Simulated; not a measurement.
Task: The mean radii <r> (bohr) of the occupied orbitals of an atom or ion are listed with their occupations. Method: scalar-relativistic Kohn-Sham, exchange-only LDA, spin-polarised, spherical densities, point nucleus; computed with a radial shooting solver on a logarithmic mesh with Libxc functionals.

orbital  occ.      <r>
1s up       1  0.01174
1s down     1  0.01174
2s up       1  0.04802
2s down     1  0.04804
2p up       1  0.04561

Name the element and its charge. Open shells, if any, are filled with parallel spins first.

Result: Z = 101, mendelevium, charge +96: Md96+ in [He] 2s2 2p1. The 1s radius gives Z: for a bare nucleus <r> = (2 gamma + 1)/(2Z) with gamma = sqrt(1 - (Z/c)^2), 0.01164 bohr for Z = 101, and screening makes it slightly larger (0.01174 here). The occupations add up to 5, and the charge is Z minus that.

Run time: the calculation behind this needed 0.06 s of wall time on one thread (processor not recorded).
